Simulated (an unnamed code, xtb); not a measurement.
# Isomers of C3H10B2Si in order of energy

4 gas-phase structures of C3H10B2Si, from a drawn sample of its isomers (lower ones may exist). Each was relaxed with GFN2-xTB; where two conformers were screened, the lower at r2SCAN-D4/def2-SVP is listed:

A. `B[SiH2]BC1CC1`, a singlet
B. `B1CCCB[SiH2]1`, a singlet
C. `BC(=C)[SiH2]BC`, a singlet
D. `B[SiH](B)CC=C`, a singlet

**Question.** Which do you expect lowest at r2SCAN-D4/def2-SVP, and how would the others follow?

**Answer.** Calculated order at r2SCAN-D4/def2-SVP: B (0.0), C (20.6), A (30.5), D (40.3) kcal/mol.

Energies above the lowest of each column, in kcal/mol; the last columns are at PBE-D3(BJ)/def2-SVP geometries and were run for some of them only (a dash: not run or not comparable):

| structure | GFN2-xTB | HF/STO-3G | r2SCAN-D4/def2-SVP | PBE-D3(BJ)/def2-SVP | CCSD(T)/def2-SVP + ΔMP2/def2-TZVPP |
| --- | --- | --- | --- | --- | --- |
| B | 0.0 | 0.0 | 0.0 | 0.0 | 0.0 |
| C | 17.0 | 41.9 | 20.6 | 20.1 | 15.9 |
| A | 16.6 | 43.1 | 30.5 | 30.1 | 28.0 |
| D | 27.4 | 55.5 | 40.3 | – | – |

Every level run on B puts it lowest or level with the lowest. Flexible structures stand in one conformer each, not always the lowest. Frequencies (GFN2-xTB) were run for A, B, C alone. The ΔMP2 step shifts differences by up to 3.6 kcal/mol, which makes them less sure. ΔMP2 is the change of the MP2 energy from the smaller to the larger basis.

Over these structures GFN2-xTB departs from r2SCAN-D4/def2-SVP by 5.8 kcal/mol on average once a common shift is removed. The r2SCAN-D4/def2-SVP energy: about 3.3 s on a shared host (unnamed code).

Hardware for the timed runs behind this: 2 threads of Intel Xeon at 2.7 GHz. The machines were shared with other jobs. The unnamed code was a development build.
